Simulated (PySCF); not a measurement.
**³³S chemical shifts**

[PySCF: shielding tensors at PBE0/pcSseg-1 (GIAO); geometry: GFN2-xTB; one conformer; averaged over atoms made equivalent by symmetry, fast rotation or ring inversion; in vacuum; relativity neglected]

Shieldings were converted by a linear fit to measured shifts: ³³S (scatter 33.3 ppm rms vs sulfate, solution or neat liquid). A few per cent of atoms miss by over 2 rms, more outside the fitted compound classes.

Task: Give the ³³S shifts of `N#Cc1scpc1F`, `O=S(=O)(Cl)C(F)(F)C(F)(F)F`, `N#Cc1pc(F)cs1`, `C#CC[P@@]1(=S)CCC[C@@H]1C`, `CS(=O)(=O)c1ccccc1S`.

Result: 
| compound | environment | δ (ppm) |
| --- | --- | --- |
| N#Cc1scpc1F | aromatic ring sulfur | -11 |
| O=S(=O)(Cl)C(F)(F)C(F)(F)F | sulfonyl sulfur | -10 |
| N#Cc1pc(F)cs1 | aromatic ring sulfur | -8 |
| C#CC[P@@]1(=S)CCC[C@@H]1C | sulfur bonded to P | -544 |
| [CH3:1][S:2](=[O:3])(=[O:4])[c:5]1[cH:6][cH:7][cH:8][cH:9][c:10]1[SH:11] | S2: sulfone sulfur | -35 |
| [CH3:1][S:2](=[O:3])(=[O:4])[c:5]1[cH:6][cH:7][cH:8][cH:9][c:10]1[SH:11] | S11: thiol sulfur | -359 |

Task: Match the shifts 16, -166, -484, -525 ppm to `Cc1pcsc1C(C)(C)C`, `C=CC1=C(C)C[P@](C)(=S)C1`, `FC(F)(F)SC1CC1`, `C=CC1=C(C)CC[P@@]1(C)=S`.

Result: 16: Cc1pcsc1C(C)(C)C (aromatic ring sulfur); -166: FC(F)(F)SC1CC1 (sulfide sulfur); -484: C=CC1=C(C)CC[P@@]1(C)=S (sulfur bonded to P); -525: C=CC1=C(C)C[P@](C)(=S)C1 (sulfur bonded to P).

Run times: 9 timed runs behind this (PBE0/pcSseg-1 NMR shielding; inputs of 9 to 23 atoms) took 13 s to 2.6 min of wall time each (median 64 s), on one thread of Arm Neoverse V1 (where recorded). Some hosts were shared, so the times are rough.
